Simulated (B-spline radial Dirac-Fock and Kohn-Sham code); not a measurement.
# Form factor and incoherent scattering function of Co²⁺

System: cobalt as Co²⁺, [Ar] 3d6 4p1 (an excited configuration).

Input of the calculation (task.json; shells as n, l, electrons):

```json
{"items": [{
  "Z": 27,
  "q": 2,
  "cfg": [[1, 0, 2], [2, 0, 2], [2, 1, 6], [3, 0, 2], [3, 1, 6], [3, 2, 6], [4, 1, 1]],
  "A": 59,
  "rrms": 3.7875,
  "do": ["scatter"],
  "s": [0.0, 0.05, 0.1, 0.15, 0.2, 0.25, 0.3, 0.35, 0.4, 0.45, 0.5, 0.6, 0.7, 0.8, 0.9, 1.0, 1.1, 1.2, 1.4, 1.6, 1.8, 2.0, 2.5, 3.0, 3.5, 4.0, 5.0, 6.0],
  "pz": [0, 0.1, 0.2, 0.3, 0.4, 0.5, 0.6, 0.8, 1.0, 1.2, 1.4, 1.6, 1.8, 2.0, 2.5, 3.0, 4.0, 5.0, 7.0, 10.0, 15.0, 20.0, 30.0, 40.0, 60.0, 100.0],
  "hv_scatter": [1000, 2000, 5000, 8047.8, 10000, 30000, 100000, 200000]
}]}
```

Run with: `python xray_run.py task.json out`

These are calculated numbers from a radial atomic solver; the model is relativistic Hartree-Fock (Dirac-Fock) wave functions, averaged over the configuration. f₀ is the Fourier transform of the spherical electron density, S the Waller-Hartree incoherent function, and s = sin θ/λ. The electron scattering factor follows from the Mott-Bethe formula f_e = 0.023934 Å⁻¹·(Z − f₀)/s².

```
s (Å⁻¹)      f₀       S  f_e (Å)
      0  25.000   0.000        –
   0.05  24.604   0.539   22.941
    0.1  23.567   1.707    8.218
   0.15  22.188   2.957    5.119
    0.2  20.684   4.212    3.779
   0.25  19.147   5.490    3.007
    0.3  17.614   6.746    2.496
   0.35  16.123   7.939    2.125
    0.4  14.711   9.055    1.838
   0.45  13.411  10.091    1.606
    0.5  12.246  11.048    1.413
    0.6  10.337  12.737    1.108
    0.7   8.947  14.146    0.882
    0.8   7.963  15.307    0.712
    0.9   7.262  16.260    0.583
      1   6.740  17.051    0.485
    1.1   6.320  17.724    0.409
    1.2   5.953  18.310    0.350
    1.4   5.274  19.309    0.265
    1.6   4.618  20.143    0.209
    1.8   3.994  20.843    0.170
      2   3.429  21.423    0.141
    2.5   2.369  22.448    0.094
      3   1.764  23.067    0.067
    3.5   1.442  23.475    0.050
      4   1.258  23.778    0.039
      5   1.033  24.218    0.025
      6   0.853  24.512    0.017
```

f₀ starts at the number of electrons, 25, and has fallen to half at s ≈ 0.49 Å⁻¹. The sum of ⟨r²⟩ over the electrons is 22.32 bohr². For an ion f_e diverges as s goes to zero, because of the net charge.
